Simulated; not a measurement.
`CO[SiH2]CO` → `OCOC[SiH3]`  (isomerisation)

Program: an electronic-structure code. Geometries: PBE0-D4/def2-TZVP. ΔE: electronic, gas phase. CCSD(T)/CBS adds triple-zeta CCSD(T) − MP2 to the extrapolated MP2 energy (def2 sets, frozen cores). DFT in def2-TZVPP. B3LYP here is the variant with VWN-RPA as its local correlation; programs differ in this. Each species was taken in one conformer, which may not be the lowest.

```
         level  ΔE (kcal/mol)  difference from CCSD(T)/CBS
     r2SCAN-D4           28.7                         -1.1
       ωB97M-V           29.1                         -0.7
           PBE           26.5                         -3.3
        r2SCAN           28.7                         -1.1
         B3LYP           29.1                         -0.7
 HF/def2-TZVPP           30.5                          0.7
MP2/def2-QZVPP           31.2                          1.4
  HF/CBS(def2)           31.0                          1.2
 MP2/CBS(def2)           31.5                          1.7
CCSD/CBS(def2)           30.4                          0.6
   CCSD(T)/CBS           29.8                            0
```

Largest T1 diagnostic among the species: 0.012.

From PBE to PBE0 (25 % exact exchange), in def2-TZVPP and without D4, ΔE moves by +1.1 kcal/mol.

CCSD(T)/CBS has its own doubt, a few kJ/mol and more with outer-core shells, so smaller differences from it don't rank the levels.

Wall times of runs on species here (13 atoms): PBE0-D4/def2-TZVPP single point (2 runs), 2.7 to 3.9 s each; B97M-V/def2-TZVPP single point, 9 s; PBE0-D4/def2-TZVP relaxation (2 runs), 32 to 37 s each; CCSD(T)/def2-TZVPP single point (2 runs), 3.2 to 5.3 min each. They ran on 4 threads of Arm Neoverse V1 or Arm Neoverse V2. The hosts were shared, and the program was a development build.
